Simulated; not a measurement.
Start from `C[CH](C)[AlH][Cl]` and change one atom or group to get `C[CH](C)[AlH][SH]`.

PBE0-D4/def2-TZVP geometries, multiplicity 1. Each molecule was computed in one conformer, which needn't be the lowest.

```tsv
property	`C[CH](C)[AlH][Cl]`
HOMO–LUMO gap (PBE/def2-TZVPP) / eV	4.27
size of the dipole moment (PBE/def2-TZVPP) / D	1.81
ideal-gas entropy at 298 K and 1 bar (rigid rotor, harmonic PBE0-D4/def2-TZVP) / J/(mol·K)	376
LUMO energy (B3LYP/def2-TZVPP) / eV	-1.42
HOMO–LUMO gap (B3LYP/def2-TZVPP) / eV	5.87
HOMO–LUMO gap (PBE0/def2-TZVPP) / eV	6.26
```

Task: Give the same properties after the change, and the shifts. (Estimate.)

Result: Computed: 
```
                                                                                  property  `C[CH](C)[AlH][SH]`  shift
                                                       HOMO–LUMO gap (PBE/def2-TZVPP) / eV                 4.44   0.17
                                            size of the dipole moment (PBE/def2-TZVPP) / D                 1.86   0.05
ideal-gas entropy at 298 K and 1 bar (rigid rotor, harmonic PBE0-D4/def2-TZVP) / J/(mol·K)                  376      0
                                                       LUMO energy (B3LYP/def2-TZVPP) / eV                -1.18   0.24
                                                     HOMO–LUMO gap (B3LYP/def2-TZVPP) / eV                 6.01   0.14
                                                      HOMO–LUMO gap (PBE0/def2-TZVPP) / eV                 6.40   0.14
```

With PBE0 the HOMO rises by 0.09 eV and the LUMO rises by 0.22 eV, so the gap widens by about 0.13 eV. PBE moves the HOMO by 0.07 eV and ωB97M-V by 0.10 eV. The zero-point energy changes by 21.8 kJ/mol with +3 modes. Dipoles are sizes alone; their direction can turn. Modes under 60 cm⁻¹, often nearly free rotors, make the harmonic entropy too high.

B3LYP here is the variant with VWN-RPA as its local correlation; programs differ in this.

Positive LUMOs are unbound, so they and the gaps depend on the basis.

Wall-clock times of runs on species here (13 to 14 atoms): PBE0-D4/def2-TZVPP single point (2 runs), 3.4 to 4.7 s each; B97M-V/def2-TZVPP single point (2 runs), 10 to 15 s each; wB97M-V/def2-TZVPP single point (2 runs), 13 to 18 s each; PBE0-D4/def2-TZVP relaxation (2 runs), 32 to 84 s each; PBE0-D4/def2-TZVP vibrational analysis (2 runs), 3.1 to 4.6 min each. They ran on 4 threads of Arm Neoverse V1 (where recorded). Some hosts were shared, and the program was a development build.
